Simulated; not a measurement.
Problem. All-electron atom: Po48+ in [Kr]. Calculated with a radial shooting solver on a logarithmic mesh with Libxc functionals: Dirac Kohn-Sham, LB94 model potential, spin-unpolarised, spherical densities, finite nucleus; Fermi nuclear charge, rms radius 5.5628 fm. Some entries of the table are withheld. Estimate them.

| orbital | occ. | eigenvalue (hartree) | <r^2> (bohr^2) |
|---|---|---|---|
| 1s1/2 | 2 | -3521.131 | 0.0003349 |
| 2s1/2 | 2 | -710.5221 | 0.004992 |
| 2p1/2 | 2 | -687.4517 | (1) |
| 2p3/2 | 4 | -596.4022 | (2) |
| 3s1/2 | 2 | -238.4730 | 0.03156 |
| 3p1/2 | 2 | -228.1003 | (3) |
| 3p3/2 | 4 | -207.0576 | (4) |
| 3d3/2 | 4 | -190.3031 | 0.02585 |
| 3d5/2 | 6 | -185.7982 | 0.02739 |
| 4s1/2 | 2 | -112.2598 | 0.1257 |
| 4p1/2 | 2 | (5) | 0.1231 |
| 4p3/2 | 4 | (6) | 0.1409 |

Solution. 
(1) 2p1/2 <r^2> (bohr^2): 0.003493
(2) 2p3/2 <r^2> (bohr^2): 0.004663
(3) 3p1/2 <r^2> (bohr^2): 0.02850
(4) 3p3/2 <r^2> (bohr^2): 0.03427
(5) 4p1/2 eigenvalue (hartree): -107.7424
(6) 4p3/2 eigenvalue (hartree): -100.8314

Cost: the run behind this needed 0.07 s of wall time on one thread (processor not recorded).
